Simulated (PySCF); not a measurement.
Non-relativistic, no solvent model, one conformer, equivalent nuclei averaged. Structure optimised with GFN2-xTB; PBE0/pcSseg-1 with gauge-including orbitals; PySCF 2.14.0 with density-fitted response routines.

References, each an isolated molecule treated in the same way: TMS for 1H and 13C. Shifts are as computed. Against solution values, carbons near 30 ppm lie about +3 ppm off and those near 130 ppm about +5 ppm. Of 1211 compounds with measured shifts, 218 miss one by over three times the rms of a fit or turn the order of signals round; such compounds aren't used in these exercises.

(1) Order these molecules by the shift of their most deshielded carbon, lowest δ first.
A. Cc1cc(C)c(C=O)c(C)c1
B. C=C(CC)C(=C)CCF
C. F[C@@]12CCC[C@@H](CC1)C2
D. FC12CCC(CC1)CC2

(2) Order these molecules by the shift of their most shielded carbon-bound hydrogen, lowest δ first.
A. Cc1cc(C)c(C=O)c(C)c1
B. C=C(CC)C(=C)CCF
C. FC12CCC(CC1)CC2

(3) How many 13C and 1H signals does each give (equivalence by symmetry and fast rotation, but not about amide C–N or C=N bonds)? `Cc1cc(C)c(C=O)c(C)c1`, `C=C(CC)C(=C)CCF`, `F[C@@]12CCC[C@@H](CC1)C2`, `FC12CCC(CC1)CC2`

Answers

(1) D (94.3 ppm, fully substituted sp3 carbon bonded to F), C (103.0 ppm, fully substituted sp3 carbon bonded to F), B (159.3 ppm, fully substituted alkene carbon), A (196.1 ppm, aldehyde carbonyl carbon).

(2) B (0.95 ppm, hydrogen on a methyl carbon), C (1.34 ppm, hydrogen on an sp3 CH in a ring), A (2.47 ppm, hydrogen on a methyl carbon on an aromatic ring).

(3) Cc1cc(C)c(C=O)c(C)c1: 7 C, 4 H; C=C(CC)C(=C)CCF: 8 C, 8 H; F[C@@]12CCC[C@@H](CC1)C2: 8 C, 13 H; FC12CCC(CC1)CC2: 4 C, 3 H.

Time and hardware: 4 timed runs behind this (PBE0/pcSseg-1 NMR shielding; inputs of 22 to 23 atoms) took 44 s to 2.3 min of wall time each, on one thread of Intel Xeon at 2.5 GHz (where recorded). Some hosts were shared, so the times are rough.
